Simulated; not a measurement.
Isomers of C$_{3}$H$_{10}$SSi, relaxed with PBE0-D4/def2-TZVP; electronic energies, one conformer each and not always the lowest. Functionals use def2-TZVPP; CBS adds triple-zeta CCSD(T) − MP2 to the MP2 limit of def2-TZVPP and def2-QZVPP.

Task: Order them by energy at frozen-core CCSD(T)/CBS, lowest first. (An estimate is asked.)
A. `CC(C)S[SiH3]`
B. `CC(C)([SiH3])S`
C. `CCS[SiH2]C`

Result: C (0.0 kJ/mol), A (37.3 kJ/mol), B (106.2 kJ/mol).

Task: How do r2SCAN-D4, PBE-D4, B2PLYP, B3LYP-D4 place them (kJ/mol, against `CCS[SiH2]C`)? (Estimate.)

Result: Computed: 
```
          isomer  r2SCAN-D4  PBE-D4  B2PLYP  B3LYP-D4
  `CC(C)S[SiH3]`       41.4    40.0    40.1      39.7
`CC(C)([SiH3])S`      114.5   110.8   112.8     110.6
```

B3LYP here is the variant with VWN-RPA as its local correlation; programs differ in this.

Wall times of runs on species here: PBE0-D4/def2-TZVP relaxation (3 runs), 15 to 26 s each. They ran on one NVIDIA H100 GPU, with 2 threads of AMD EPYC 7R13. Shared hosts and GPUs; development build.
